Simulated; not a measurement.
Question: The mean radii <r> (bohr) of the occupied orbitals of an atom or ion are listed with their occupations. All-electron calculation, scalar-relativistic Kohn-Sham, PBE, spin-unpolarised, spherical densities, finite nucleus; Fermi nuclear charge, rms radius of each element as measured or else 0.836 A^(1/3) + 0.57 fm. Program: a radial shooting solver on a logarithmic mesh with Libxc functionals.

| orbital | occ. | <r> |
|---|---|---|
| 1s | 2 | 0.01124 |
| 2s | 2 | 0.04712 |
| 2p | 6 | 0.04576 |
| 3s | 2 | 0.1222 |
| 3p | 6 | 0.1295 |
| 3d | 10 | 0.1187 |
| 4s | 2 | 0.2615 |
| 4p | 6 | 0.2876 |
| 4d | 10 | 0.2969 |
| 4f | 14 | 0.2850 |
| 5s | 2 | 0.5253 |
| 5p | 6 | 0.5998 |
| 5d | 10 | 0.6881 |
| 6s | 2 | 1.140 |
| 6p | 6 | 1.447 |
| 5f | 14 | 0.9378 |
| 7s | 1 | 2.871 |
| 6d | 1 | 2.281 |

Name the element and its charge.

Answer: Z = 104, rutherfordium, charge +2: Rf2+ in [Rn] 5f14 7s1 6d1. The 1s radius gives Z: for a bare nucleus <r> = (2 gamma + 1)/(2Z) with gamma = sqrt(1 - (Z/c)^2), 0.01107 bohr for Z = 104, and screening makes it slightly larger (0.01124 here). The occupations add up to 102, and the charge is Z minus that.

Time and hardware: the run behind this took 0.21 s of wall time on one thread (processor not recorded).
